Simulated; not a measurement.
Cf24+, 74 electrons, occupied as [Xe] 4f14 5d6.

All-electron calculation, non-relativistic Kohn-Sham, TPSS, spin-polarised, spherical densities, point nucleus; open shells are filled with parallel spins first (spin-orbit coupling, left out, can overturn this in heavy ions); meta-GGA in the generalised Kohn-Sham scheme; relativity is left out, which matters for an element this heavy. Program: a radial shooting solver on a logarithmic mesh with Libxc functionals.

Energy parts (eV):
total: -805730.07
kinetic: 805605.39
electron-nucleus: -1867033.20
Hartree: 268174.12
exchange-correlation: -12476.37

Orbitals (lengths in bohr, moments of r in powers of bohr; r(max) is where P^2 peaks):
| orbital | occ. | eigenvalue (eV) | <r> | <r^4> | r(max) |
|---|---|---|---|---|---|
| 1s down | 1 | -115199.5 | 0.01542 | 2.538e-07 | 0.01024 |
| 1s up | 1 | -115199.5 | 0.01542 | 2.538e-07 | 0.01024 |
| 2s up | 1 | -20726.76 | 0.06438 | 0.00003930 | 0.05531 |
| 2s down | 1 | -20725.33 | 0.06438 | 0.00003930 | 0.05530 |
| 2p up | 3 | -20110.31 | 0.05426 | 0.00002429 | 0.04278 |
| 2p down | 3 | -20109.24 | 0.05426 | 0.00002428 | 0.04278 |
| 3s up | 1 | -5768.836 | 0.1594 | 0.001235 | 0.1488 |
| 3s down | 1 | -5768.324 | 0.1594 | 0.001235 | 0.1488 |
| 3p up | 3 | -5464.536 | 0.1509 | 0.001065 | 0.1392 |
| 3p down | 3 | -5464.007 | 0.1509 | 0.001064 | 0.1392 |
| 3d up | 5 | -4898.663 | 0.1304 | 0.0006699 | 0.1083 |
| 3d down | 5 | -4897.666 | 0.1304 | 0.0006699 | 0.1083 |
| 4s up | 1 | -1924.793 | 0.3348 | 0.02234 | 0.3210 |
| 4s down | 1 | -1924.208 | 0.3348 | 0.02230 | 0.3211 |
| 4p up | 3 | -1780.784 | 0.3330 | 0.02259 | 0.3171 |
| 4p down | 3 | -1780.018 | 0.3330 | 0.02254 | 0.3172 |
| 4d up | 5 | -1512.492 | 0.3263 | 0.02246 | 0.3034 |
| 4d down | 5 | -1511.321 | 0.3262 | 0.02239 | 0.3036 |
| 4f up | 7 | -1139.742 | 0.3072 | 0.02019 | 0.2536 |
| 4f down | 7 | -1138.407 | 0.3070 | 0.02006 | 0.2536 |
| 5s up | 1 | -832.6209 | 0.6475 | 0.2933 | 0.6345 |
| 5s down | 1 | -825.9927 | 0.6472 | 0.2935 | 0.6335 |
| 5p up | 3 | -770.9766 | 0.6622 | 0.3257 | 0.6462 |
| 5p down | 3 | -764.3402 | 0.6621 | 0.3266 | 0.6453 |
| 5d up | 5 | -659.6318 | 0.6935 | 0.4050 | 0.6698 |
| 5d down | 1 | -653.1053 | 0.6942 | 0.4082 | 0.6694 |

The highest occupied level is 5d down at -653.11 eV. The electron density at the nucleus is 6.81e+05 e/bohr^3. The density falls to 0.001 e/bohr^3 at r = 1.62 bohr.

Time and hardware: the calculation behind this took 0.2 s on one thread (processor not recorded).
